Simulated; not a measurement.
IRb, charge -1, doublet, at the geometry of the source list (a state made from the parent by changing its charge; the spin is typed, not shown lowest) (core potentials on I, Rb) (a gas-phase anion, which may not be bound at this level), with bond 1-2 at 2.4 times its length.

Input for the program:
Input:
```yaml
crystal:
  periodic: [false, false, false]
  atoms:
    - {symbol: Rb, position_ang: [-4.08424000, -3.05292000, -3.54844000]}
    - {symbol: I, position_ang: [1.07480000, 0.80340000, 0.93380000]}
basis:
  gaussian:
    orbitals: def2-SVP
hamiltonian:
  xc: hf
total_charge: -1
correlation: {active_space: {window: {electrons: 3, orbitals: 4}}}
magnetization: {spin_polarized: false, initial_magnetization: 1}
```

Problem. What is the computed total energy (CASSCF(3,4)/def2-SVP)?

Solution. -320.539868 Ha

Problem. Give the number of basis functions at the level CASSCF(3,4)/def2-SVP.

Solution. 50

A gas-phase anion may not be bound at this level; its values then depend on the basis.
